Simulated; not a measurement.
```yaml
crystal:
  periodic: [false, false, false]
  atoms:
    - {symbol: F, position_ang: [1.798984, -1.701735, -1.020130]}
    - {symbol: C, position_ang: [0.924230, -0.944352, -0.547984]}
    - {symbol: C, position_ang: [0.010230, -0.331674, -1.386371]}
    - {symbol: F, position_ang: [-0.076448, -0.621163, -2.637917]}
    - {symbol: C, position_ang: [-0.937041, 0.615250, -0.830596]}
    - {symbol: F, position_ang: [-1.838605, 1.185125, -1.607629]}
    - {symbol: C, position_ang: [-0.927412, 0.863991, 0.565521]}
    - {symbol: F, position_ang: [-1.769080, 1.721404, 1.098096]}
    - {symbol: C, position_ang: [0.006186, 0.272454, 1.339420]}
    - {symbol: F, position_ang: [0.045772, 0.513201, 2.668185]}
    - {symbol: C, position_ang: [0.930446, -0.610299, 0.826531]}
    - {symbol: F, position_ang: [1.832793, -1.170724, 1.597732]}
basis:
  gaussian: {orbitals: def2-TZVPD}
magnetization: {spin_polarized: true, initial_magnetization: 8}
hamiltonian: {xc: {name: CAM-B3LYP}, dispersion: d4}
accuracy: high
scf: {lower_state_search: light}
```

```sh
$ dft run in.yaml --threads 2 --pin off --events-out ev --progress --plain --max-ram 22528MiB --backend cuda --devices 0, --max-vram 18GiB
```

It prints (some lines left out):

```
Functional definition: CAM-B3LYP
7450 factors; integrals over basis functions are off by at most 3.1e-8 eV
918 factors; integrals over basis functions are off by at most 1.5e-9 eV
mean field evaluation 1: about -22493.0457 eV, gradient 3.1e1 eV
mean field evaluation 2: about -22493.7026 eV, gradient 3.1e1 eV
mean field evaluation 4: about -22497.8553 eV, gradient 4.0e0 eV
mean field evaluation 8: about -22498.5437 eV, gradient 7.5e-1 eV
mean field evaluation 16: about -22498.5814 eV, gradient 1.3e-1 eV
mean field evaluation 32: about -22498.5842 eV, gradient 8.4e-3 eV
mean field evaluation 64: about -22498.5842 eV, gradient 3.4e-5 eV
mean field -22498.58419299 eV, -826.8077190041 hartree, gradient 9.3e-8 eV, S^2 20.012199; 6 other end points of the search recorded, 0 dependent functions left out
reference -22498.58421202 eV, -826.8077197038 hartree; 49, 41 occupied and 413, 421 virtual orbitals, 7450 factors
Total energy: -22498.89861520 eV, -826.8192738073 hartree
```

(1) Something in this input is off. What?

Answers

(1) The spin is set far too high for this molecule. The run converged. The result belongs to that input, not to the molecule as meant.
